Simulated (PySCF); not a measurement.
A homologous series of growing length: n-germane amino/cyano. Gas-phase values, no solvent. One relaxed conformer stands for each flexible species; it need not be the lowest. Strings in code marks are SMILES.

Method: PySCF with TPSSh-D3(BJ)/def2-TZVP // PBE0-D3(BJ)/def2-SVP. All candidates: neutral, multiplicity 1. Excitations are Tamm–Dancoff values on a coarser integration grid. The basis has no diffuse functions, so Rydberg states are missing or too high.

T1 excitation (TDA): 5.03 eV
S1 excitation (TDA): 5.35 eV
LUMO: -1.17 eV

Question: Identify which member has these values.
(A) `N#[C][GeH2][GeH2][GeH2][NH2]`
(B) `N#[C][GeH2][NH2]`
(C) `N#[C][GeH2][GeH2][NH2]`
(D) `N#[C][GeH2][GeH2][GeH2][GeH2][GeH2][NH2]`

Answer: A, `N#[C][GeH2][GeH2][GeH2][NH2]`. The others give `N#[C][GeH2][GeH2][NH2]`: 5.25 eV, 5.61 eV, -0.94 eV; `N#[C][GeH2][NH2]`: 5.37 eV, 5.74 eV, -1.04 eV; `N#[C][GeH2][GeH2][GeH2][GeH2][GeH2][NH2]`: 4.69 eV, 4.99 eV, -1.50 eV
